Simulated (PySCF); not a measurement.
Dipole moment and polarisability of `O=CN1[SiH2]N[SiH2]1`

Compound: CH6N2OSi2.
Structure used (GFN2-xTB), in Å, numbered top down from 1:
```xyz
12
CH6N2OSi2 angstrom
O      2.570   -0.065    1.067
C      1.661   -0.752    0.664
N      0.507   -0.283    0.197
Si    -0.977   -0.990   -0.436
N     -1.435    0.679   -0.576
Si     0.026    1.415    0.049
H      1.722   -1.860    0.651
H     -0.761   -1.688   -1.697
H     -1.697   -1.752    0.577
H     -2.281    1.098   -0.914
H     -0.138    2.066    1.340
H      0.805    2.132   -0.947
```

Level: wB97X-D/def2-SVPD (PySCF), static field, nuclei fixed, core orbitals frozen in the response. The polarisability tensor in these axes (au):

```
x   82.22  2.46  8.91
y    2.46 80.86  1.63
z    8.91  1.63 64.76
```

Give the principal values, the mean and the anisotropy Δα = √{½[(α1 − α2)² + (α2 − α3)² + (α1 − α3)²]}.

Principal values 61.00, 79.56 and 87.27 au; mean 75.95 au = 11.25 Å³ = 12.52 × 10⁻⁴⁰ C²·m²/J; Δα = 23.40 au (31 % of the mean).

What is the dipole moment, and where does it point?

(-4.18, -0.42, -1.75) D, 4.55 D in size, pointing from the negative to the positive side. Measured along this direction, the outermost atoms are O1 at the negative end and H10 at the positive end.

Refractivity n − 1 of an ideal gas of it at 350 K and 1 atm, from the electronic α?

N = p/kT = 2.0968 × 10¹⁹ cm⁻³, so n − 1 = 2π × N × 11.25 × 10⁻²⁴ cm³ = 1483 × 10⁻⁶ at long wavelengths.

In TDDFT the mean static polarisability is Σ f/ω² over all singlet excitations (ω in hartree). How much of it do the 8 lowest give? Their energies (eV) and oscillator strengths: 5.55, 0.0009; 5.78, 0.0114; 6.27, 0.0006; 6.56, 0.0013; 7.06, 0.0003; 7.30, 0.0000; 7.48, 0.3821; 7.53, 0.0221.

They add up to 5.66 au, 7.4 % of the 75.95 au; the largest single term is 5.06 au, from the state at 7.48 eV. Terms in order: 0.02, 0.25, 0.01, 0.02, 0.01, 0.00, 5.06, 0.29 au. Higher excitations give the rest. The strengths listed sum to 0.419.

Give the eigenvalues of the traceless quadrupole moment Θ = ½Σq(3rr − r²1), origin at the centre of nuclear charge.

-9.85, -0.60, 10.45 D·Å. The values depend on the origin, since the dipole doesn't vanish. The electronic extent ⟨r²⟩ about the same centre is 837 bohr², a root-mean-square distance of 1.94 Å for the 62 electrons.

One conformer (not necessarily the lowest) at the GFN2-xTB geometry, without solvent, vibrations or thermal averaging.

These values come from a run that also computed excited states. Time: 25 s of wall time. Hardware: an Arm Neoverse V2 with one thread, on a shared host.
